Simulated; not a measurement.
Relaxation of AlI2 (intended: SMILES [I][Al][I]; bond Al1-I3 stretched by 0.5 A). Method: B3LYP (VWN5)/def2-TZVP with def2 ECPs, unrestricted.

Input:
```yaml
crystal:
  periodic: [false, false, false]
  atoms:
    - { symbol: Al, position_ang: [0.0913, 0.1723, -0.0614] }
    - { symbol: I, position_ang: [-0.2345, 2.1398, -1.7151] }
    - { symbol: I, position_ang: [0.1432, -2.312, 1.7765] }
basis:
  gaussian: { orbitals: def2-TZVP }
hamiltonian:
  xc: b3lyp5
magnetization:
  spin_polarized: true
  initial_magnetization: 1
relax:
  f_tol: 0.004
  max_steps: 150
  escape_saddle: false
```

Output:

```
[...]
integrals: 0.06 GiB planned
1081 factors; their error is unknown
mean field: 0.80 GiB planned
mean field evaluation 1: about -22798.3606 eV, gradient 1.0e1 eV
mean field evaluation 2: about -22794.5501 eV, gradient 2.6e1 eV
mean field evaluation 4: about -22799.4358 eV, gradient 1.5e0 eV
mean field evaluation 8: about -22799.9103 eV, gradient 5.7e-1 eV
mean field evaluation 16: about -22799.9108 eV, gradient 2.4e-4 eV
mean field -22799.91075678 eV, -837.8812659769 hartree, gradient 5.2e-5 eV, S^2 0.755405; 2 other end points of the search recorded, 0 dependent functions left out
the calculation of the forces begins
reference -22799.91097077 eV, -837.8812738411 hartree; 32, 31 occupied and 105, 106 virtual orbitals, 1081 factors
relax step   1: F+E_penalty+E_count = -22799.91075678 eV  Δ(F+E_penalty+E_count) = +0.000e0 eV  max|allowed force component| = 8.318e-1 eV/Å  Δτ_max = 0.0000 Å  (45 SCF iters, accepted)
these checks for a lower state are left out or cut short: starts, cluster_reference, orbital_swaps, neighbouring_geometries, increment
integrals: 0.06 GiB planned
1081 factors; their error is unknown
mean field: 0.80 GiB planned
mean field evaluation 32: about -22800.0818 eV, gradient 2.7e-5 eV
mean field -22800.08184958 eV, -837.8875535214 hartree, gradient 2.7e-5 eV, S^2 0.755195; 0 other end points of the search recorded, 0 dependent functions left out
the calculation of the forces begins
reference -22800.08206056 eV, -837.8875612749 hartree; 32, 31 occupied and 105, 106 virtual orbitals, 1081 factors
relax step   2: F+E_penalty+E_count = -22800.08184958 eV  Δ(F+E_penalty+E_count) = -1.711e-1 eV  max|allowed force component| = 7.914e-1 eV/Å  Δτ_max = 0.1200 Å  (39 SCF iters, accepted)
these checks for a lower state are left out or cut short: starts, cluster_reference, orbital_swaps, neighbouring_geometries, increment
integrals: 0.06 GiB planned
1081 factors; their error is unknown
mean field: 0.80 GiB planned
mean field -22800.33610606 eV, -837.8968972750 hartree, gradient 1.4e-5 eV, S^2 0.754722; 0 other end points of the search recorded, 0 dependent functions left out
the calculation of the forces begins
reference -22800.33631340 eV, -837.8969048943 hartree; 32, 31 occupied and 105, 106 virtual orbitals, 1081 factors
relax step   3: F+E_penalty+E_count = -22800.33610606 eV  Δ(F+E_penalty+E_count) = -2.543e-1 eV  max|allowed force component| = 3.282e-1 eV/Å  Δτ_max = 0.1949 Å  (41 SCF iters, accepted)
these checks for a lower state are left out or cut short: starts, cluster_reference, orbital_swaps, neighbouring_geometries, increment
integrals: 0.06 GiB planned
1081 factors; their error is unknown
mean field: 0.81 GiB planned
mean field -22800.47965215 eV, -837.9021724965 hartree, gradient 8.8e-6 eV, S^2 0.754391; 0 other end points of the search recorded, 0 dependent functions left out
the calculation of the forces begins
reference -22800.47985748 eV, -837.9021800421 hartree; 32, 31 occupied and 105, 106 virtual orbitals, 1081 factors
relax step   4: F+E_penalty+E_count = -22800.47965215 eV  Δ(F+E_penalty+E_count) = -1.435e-1 eV  max|allowed force component| = 7.937e-1 eV/Å  Δτ_max = 0.1925 Å  (41 SCF iters, accepted)
these checks for a lower state are left out or cut short: starts, cluster_reference, orbital_swaps, neighbouring_geometries, increment
integrals: 0.06 GiB planned
1081 factors; their error is unknown
mean field: 0.81 GiB planned
mean field -22800.61691709 eV, -837.9072168900 hartree, gradient 2.1e-5 eV, S^2 0.754346; 0 other end points of the search recorded, 0 dependent functions left out
the calculation of the forces begins
reference -22800.61712381 eV, -837.9072244868 hartree; 32, 31 occupied and 105, 106 virtual orbitals, 1081 factors
relax step   5: F+E_penalty+E_count = -22800.61691709 eV  Δ(F+E_penalty+E_count) = -1.373e-1 eV  max|allowed force component| = 4.925e-1 eV/Å  Δτ_max = 0.1950 Å  (39 SCF iters, accepted)
these checks for a lower state are left out or cut short: starts, cluster_reference, orbital_swaps, neighbouring_geometries, increment
integrals: 0.06 GiB planned
1081 factors; their error is unknown
mean field: 0.81 GiB planned
mean field evaluation 64: about -22800.7306 eV, gradient 5.6e-1 eV
mean field -22800.73093139 eV, -837.9114068380 hartree, gradient 2.0e-5 eV, S^2 0.753632; 0 other end points of the search recorded, 0 dependent functions left out
the calculation of the forces begins
reference -22800.73113580 eV, -837.9114143498 hartree; 32, 31 occupied and 105, 106 virtual orbitals, 1081 factors
relax step   6: F+E_penalty+E_count = -22800.73093139 eV  Δ(F+E_penalty+E_count) = -1.140e-1 eV  max|allowed force component| = 3.687e-1 eV/Å  Δτ_max = 0.1944 Å  (39 SCF iters, accepted)
these checks for a lower state are left out or cut short: starts, cluster_reference, orbital_swaps, neighbouring_geometries, increment
integrals: 0.06 GiB planned
1081 factors; their error is unknown
mean field: 0.81 GiB planned
mean field -22800.75193163 eV, -837.9121785827 hartree, gradient 2.4e-5 eV, S^2 0.753379; 0 other end points of the search recorded, 0 dependent functions left out
the calculation of the forces begins
reference -22800.75213501 eV, -837.9121860567 hartree; 32, 31 occupied and 105, 106 virtual orbitals, 1081 factors
relax step   7: F+E_penalty+E_count = -22800.75193163 eV  Δ(F+E_penalty+E_count) = -2.100e-2 eV  max|allowed force component| = 1.528e-1 eV/Å  Δτ_max = 0.0469 Å  (35 SCF iters, accepted)
these checks for a lower state are left out or cut short: starts, cluster_reference, orbital_swaps, neighbouring_geometries, increment
integrals: 0.06 GiB planned
1081 factors; their error is unknown
mean field: 0.81 GiB planned
mean field -22800.75737974 eV, -837.9123787970 hartree, gradient 2.1e-5 eV, S^2 0.753243; 0 other end points of the search recorded, 0 dependent functions left out
the calculation of the forces begins
reference -22800.75758232 eV, -837.9123862418 hartree; 32, 31 occupied and 105, 106 virtual orbitals, 1081 factors
relax step   8: F+E_penalty+E_count = -22800.75737974 eV  Δ(F+E_penalty+E_count) = -5.448e-3 eV  max|allowed force component| = 3.166e-2 eV/Å  Δτ_max = 0.0414 Å  (34 SCF iters, accepted)
these checks for a lower state are left out or cut short: starts, cluster_reference, orbital_swaps, neighbouring_geometries, increment
integrals: 0.06 GiB planned
1081 factors; their error is unknown
mean field: 0.81 GiB planned
mean field -22800.75759961 eV, -837.9123868770 hartree, gradient 1.6e-5 eV, S^2 0.753208; 0 other end points of the search recorded, 0 dependent functions left out
the calculation of the forces begins
reference -22800.75780199 eV, -837.9123943144 hartree; 32, 31 occupied and 105, 106 virtual orbitals, 1081 factors
relax step   9: F+E_penalty+E_count = -22800.75759961 eV  Δ(F+E_penalty+E_count) = -2.199e-4 eV  max|allowed force component| = 1.850e-3 eV/Å  Δτ_max = 0.0094 Å  (37 SCF iters, accepted)
integrals: 0.06 GiB planned
1081 factors; their error is unknown
mean field: 0.81 GiB planned
mean field evaluation 96: about -22800.7572 eV, gradient 5.6e-1 eV
mean field -22800.75759961 eV, -837.9123868770 hartree, gradient 1.7e-5 eV, S^2 0.753208; 1 other end points of the search recorded, 0 dependent functions left out
the calculation of the forces begins
reference -22800.75780199 eV, -837.9123943144 hartree; 32, 31 occupied and 105, 106 virtual orbitals, 1081 factors
Total energy: -22800.75780199 eV, -837.9123943144 hartree
Atom 0 at     0.714777     0.290331     0.286898 Å, force    -0.001850    -0.000429    -0.000977 eV/Å
Atom 1 at    -0.512196     1.576080    -1.499512 Å, force     0.001103    -0.000647     0.001237 eV/Å
Atom 2 at    -0.202581    -1.866312     1.212614 Å, force     0.000747     0.001076    -0.000260 eV/Å
Dipole moment:     0.210344     0.085389     0.084457 e Å
```

Vibrations at the relaxed geometry, end of the output:

```
the calculation of the forces begins
reference -22800.75780078 eV, -837.9123942701 hartree; 32, 31 occupied and 105, 106 virtual orbitals, 1081 factors
these checks for a lower state are left out or cut short: stability, starts, cluster_reference, orbital_swaps, neighbouring_geometries, increment
integrals: 0.06 GiB planned
1081 factors; their error is unknown
mean field: 0.81 GiB planned
mean field -22800.75759535 eV, -837.9123867204 hartree, gradient 1.8e-6 eV, S^2 0.753210; 0 other end points of the search recorded, 0 dependent functions left out
the calculation of the forces begins
reference -22800.75779774 eV, -837.9123941581 hartree; 32, 31 occupied and 105, 106 virtual orbitals, 1081 factors
Total energy: -22800.75780199 eV, -837.9123943144 hartree
Atom 0 at     0.714777     0.290331     0.286898 Å, force    -0.001849    -0.000446    -0.000963 eV/Å
Atom 1 at    -0.512196     1.576080    -1.499512 Å, force     0.001097    -0.000640     0.001228 eV/Å
Atom 2 at    -0.202581    -1.866312     1.212614 Å, force     0.000752     0.001086    -0.000265 eV/Å
Dipole moment:     0.210344     0.085391     0.084455 e Å
Vibrations: 65.68 261.50 374.08 cm⁻¹, zero-point energy 0.043473 eV
```

Outcome: the intended bonds are there; minimum. Spin–orbit coupling is left out, which matters for heavy atoms. <S²> = 0.75. Bonds are judged by distance (1.2 times the sum of covalent radii, 1.32 for bridging hydrogen, 1.5 where pieces are held stiffly; atoms across a flat four-ring of two O, N, S or halogen bridges, and doubly bridged s-block atoms, are not joined).
